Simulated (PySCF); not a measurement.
FIn, triplet, at a GFN2-xTB geometry (such geometries of metal compounds can be far from the true shape) (the spin is typed, not shown lowest) (all electrons, no relativity).

The PySCF input:
```python
from pyscf import gto, scf, dft

mol = gto.M(
    atom='''
In   -0.000000   -0.000000   -0.344905
F     0.000000    0.000000    1.877813
''',
    basis='3-21g',
    charge=0,
    spin=2,
    verbose=4,
)

mf = dft.UKS(mol)
mf.xc = 'pbe'
mf.kernel()
mf.analyze()
```

**Question.** What does this run give for the dipole moment, HOMO energy, number of basis functions, <S^2>, nuclear repulsion energy?

**Answer.** 
The dipole moment comes out as 2.31 D. The HOMO energy is -2.96 eV. The number of basis functions comes out as 40 and the <S^2> is 2.002. The nuclear repulsion energy is 104.9918 Eh.

These values belong to the state on which the SCF converged, which isn't shown to be the lowest.
